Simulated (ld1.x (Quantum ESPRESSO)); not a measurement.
## Scattering properties, TM potential for O (Z = 8)

oxygen, norm-conserving Troullier–Martins (Kleinman–Bylander form), made with ld1.x (Quantum ESPRESSO) 7.5 (LDA (PZ), scalar-relativistic). Core [He], reference 2s2 2p4. Waves: 2p (bound): rc 0.98 bohr; 2s (bound): rc 0.76 bohr. Local part: the s channel. Core correction: Bessel-smoothed model core inside 0.35 bohr.

The phase is arctan(r·u′/u) with u = r·R(r), unwrapped; energies in Ry, scanned from -4 to 5 Ry. A pole is an energy at which the radial function vanishes at the test radius. The pseudo phase is shifted by a multiple of π to meet the all-electron one at the reference energy, and phase errors are pseudo minus all-electron; the curves can meet again beyond the range given. Levels narrower than the energy grid can be missing from the lists of poles.

```tsv
channel	radius (bohr)	reference energy (Ry)	poles, all-electron	poles, pseudo	unbroken range about the reference energy with phases within 0.05 rad	phase error 1 Ry above the reference energy (rad)
s	1.09	-1.75	4.91	4.80	the whole range	-0.000
p	1.09	-0.68	4.02	4.10	the whole range	+0.001
```

Phases in the s channel:

| E (Ry) | all-electron | pseudo |
| --- | --- | --- |
| -4.00 | 0.625 | 0.623 |
| -3.76 | 0.549 | 0.547 |
| -3.52 | 0.462 | 0.460 |
| -3.28 | 0.361 | 0.360 |
| -3.04 | 0.248 | 0.247 |
| -2.80 | 0.123 | 0.122 |
| -2.56 | -0.014 | -0.014 |
| -2.32 | -0.156 | -0.157 |
| -2.08 | -0.300 | -0.300 |
| -1.84 | -0.439 | -0.439 |
| -1.60 | -0.569 | -0.569 |
| -1.36 | -0.687 | -0.687 |
| -1.12 | -0.791 | -0.791 |
| -0.88 | -0.883 | -0.883 |
| -0.64 | -0.963 | -0.964 |
| -0.40 | -1.033 | -1.033 |
| -0.16 | -1.093 | -1.094 |
| 0.08 | -1.146 | -1.147 |
| 0.32 | -1.192 | -1.194 |
| 0.56 | -1.233 | -1.235 |
| 0.80 | -1.270 | -1.271 |
| 1.04 | -1.302 | -1.304 |
| 1.28 | -1.331 | -1.333 |
| 1.52 | -1.357 | -1.359 |
| 1.76 | -1.381 | -1.383 |
| 2.00 | -1.403 | -1.405 |
| 2.24 | -1.423 | -1.425 |
| 2.48 | -1.441 | -1.443 |
| 2.72 | -1.458 | -1.460 |
| 2.96 | -1.474 | -1.476 |
| 3.20 | -1.488 | -1.491 |
| 3.44 | -1.502 | -1.505 |
| 3.68 | -1.515 | -1.518 |
| 3.92 | -1.527 | -1.530 |
| 4.16 | -1.538 | -1.542 |
| 4.40 | -1.549 | -1.553 |
| 4.64 | -1.560 | -1.564 |
| 4.88 | -1.569 | -1.574 |

Timing: the calculation behind this took 1.1 s of wall time on one thread (processor not recorded).
